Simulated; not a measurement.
The gradient vanishes at this geometry of [LaCl3]+.

```xyz
4

La    -0.9406     0.4058    -1.2265
Cl    -1.2233    -1.5725     0.6768
Cl     0.8763     1.9009     0.2162
Cl     1.2876    -0.7341     0.3335
```
Charge +1, spin multiplicity 4.

Minimum or saddle, according to B3LYP (VWN5)/def2-TZVP with def2 ECPs, unrestricted?

Minimum. Modes (cm⁻¹): 53, 119, 185, 207, 240, 266. At this level the state lies 89.9 kcal/mol above the end found at multiplicity 2. At this point <S²> = 3.76. Spin–orbit coupling is left out, which matters for heavy atoms.
